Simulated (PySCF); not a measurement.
Cu(OH2)2 (CuH4O2), SMILES [OH2]->[Cu+]<-[OH2], charge +1, multiplicity 1. Heavy atoms are numbered as in [Cu+:1](<-[OH2:2])<-[OH2:5]. Hydrogens are named by the atom that carries them.

The structure is a stationary point at r2SCAN-D4/def2-TZVP. The multiplicity is an assumed one; other spin states were not compared.

The numbers are results of PBE/def2-TZVPD (PySCF), not measurements.

Mulliken values depend strongly on the basis, most of all with diffuse functions as here. Atomic charges (e), one atom of each kind:

```
atom      Mulliken    IAO  meta-Löwdin
--------  --------  -----  -----------
Cu1           0.27   0.67         0.68
O2 (OH2)     -0.30  -0.68        -0.64
H on O2       0.34   0.42         0.40
```
